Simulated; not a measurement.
Results of a calculation; reference values are marked as such.
Q: Valence configurations of the berkelium ion Bk+ (all share [Rn]). Level of theory: scalar-relativistic Kohn-Sham, PBEsol, spin-polarised, spherical densities, finite nucleus; open shells are filled with parallel spins first (spin-orbit coupling, left out, can overturn this in heavy ions); Fermi nuclear charge, rms radius 5.82 fm (estimated from 0.836 A^(1/3) + 0.57 fm) (a radial shooting solver on a logarithmic mesh with Libxc functionals). Order these by energy: 5f6 6d1 7s1 7p2; 5f7 7s1 7p2; 5f7 6d1 7s1 7p1; 5f9 6d1; 5f8.5 6d0.5 7s1; 5f8.5 6d0.5 7p1; 5f9 7s1; 5f8.5 6d1 7p0.5; 5f9 7p1; 5f8 7s2.

A: From the lowest, in eV above it: 5f9 7s1 0.000; 5f8.5 6d0.5 7s1 0.936; 5f8 7s2 1.444; 5f9 6d1 2.659; 5f9 7p1 4.314; 5f8.5 6d1 7p0.5 4.384; 5f8.5 6d0.5 7p1 5.517; 5f7 6d1 7s1 7p1 10.721; 5f7 7s1 7p2 15.620; 5f6 6d1 7s1 7p2 29.120. NIST lists [Rn] 5f9 7s1 as the ground configuration; this level of theory agrees among the configurations tried. The energies are those of spherical high-spin densities, not of single terms.

Run times: 10 timed runs behind this took 0.26 to 0.29 s of wall time each (median 0.28 s), on one thread (processor not recorded).
